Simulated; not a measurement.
Isolated molecules relaxed with PBE0-D4/def2-TZVP; ΔE leaves out vibrations. CBS: MP2 limit from def2 TZ/QZ plus the TZ coupled-cluster correction, frozen cores. This one scheme is used for every species. One conformer a species, not always the lowest. Close contacts that the SMILES don't draw, and that count in the energies: Cl···Al 2.53 Å in `[AlH2][SiH2][SiH2]Cl`.

`[AlH2][SiH2][SiH2]Cl` + PH₃ → `[AlH2][SiH2]P` + `[SiH3]Cl`  (cleavage of the Si–Si bond)

```csv
species,CCSD(T)/CBS(def2) energy (Eh)
`[AlH2][SiH2][SiH2]Cl`,-1283.58939
PH₃,-342.72256
`[AlH2][SiH2]P`,-875.61110
`[SiH3]Cl`,-750.69636
```

Question: Work out ΔE.

Answer: ΔE = (-875.61110) + (-750.69636) − (-1283.58939) − (-342.72256) = 0.00449 Eh = +11.8 kJ/mol.

Largest T1 diagnostic among the species: 0.014.

From PBE to PBE0 (25 % exact exchange), in def2-TZVPP and without D4, ΔE moves by −3.2 kJ/mol. At CCSD(T), def2-SVP lies +9.2 kJ/mol from the extrapolated value and def2-TZVPP +1.1 kJ/mol.

Wall-clock times of runs on species here: PBE0-D4/def2-TZVP vibrational analysis (4 runs), 8.5 s to 3.6 min each. They ran on 2 threads of Arm Neoverse V2 or Intel Xeon Platinum 8581C (where recorded). Some shared hosts; development build.
